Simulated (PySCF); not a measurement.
Method: PBE-D3(BJ)/def2-TZVP // PBE0-D3(BJ)/def2-SVP in PySCF. Gas-phase values, no solvent. Excitations are Tamm–Dancoff values on a coarser integration grid. The basis has no diffuse functions, so Rydberg states are missing or too high.

Reference species: [Ga(H)3(CH3CN)] (neutral, multiplicity 1).

```yaml
LUMO: -1.57 eV
S1 excitation (TDA): 4.52 eV
HOMO–LUMO gap: 4.52 eV
dipole_moment: 7.42 D
```

Changed species: [Ga(H)3(CO)] (adduct with CO; the reference has adduct with CH3CN).

Q: What does the change do to the LUMO, S1 excitation (TDA), HOMO–LUMO gap and dipole moment?

A: the LUMO falls by 1.50 eV, to -3.07 eV; the S1 excitation (TDA) drops by 0.43 eV, to 4.09 eV; the HOMO–LUMO gap falls by 0.43 eV, to 4.09 eV; the dipole moment decreases by 5.68 D, to 1.74 D.
